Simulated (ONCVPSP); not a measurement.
## platinum: ONCV pseudisation with PBE, scalar-relativistic reference atom.

ONCVPSP 4.0.1 input, shortened (lines: element, Z, core and valence counts, functional; n l f; lmax; l rc ep ncon nbas qcut; lloc lpopt rc5 dvloc0; l nproj debl; icmod fcfact rcfact), PBE, scalar-relativistic:

```
  Pt 78.00   12    1        4      upf
    1    0    2.00
    2    0    2.00
    2    1    6.00
    3    0    2.00
    3    1    6.00
    3    2   10.00
    4    0    2.00
    4    1    6.00
    4    2   10.00
    4    3   14.00
    5    0    2.00
    5    1    6.00
    5    2    9.00
    2
    0    1.80    0.29    5    8    3.80
    1    1.80    0.35    4    9    4.40
    2    2.25    0.00    5   10    8.30
    1    5    1.80    0.00
    0    2    3.30
    1    0    2.40
    2    3    2.80
    3    3.50    1.35
```

**Question.** Is a potential produced?

**Answer.** No. ONCVPSP 4.0.1 stopped with "ERROR pspot: first pseudo wave function has node, program will stop": the optimised pseudo-wave of the first projector has a node, so the radial equation cannot be inverted for a potential. It happened in the s channel.

The ONCVPSP run behind this lasted 0.44 s of wall time on one thread (processor not recorded).
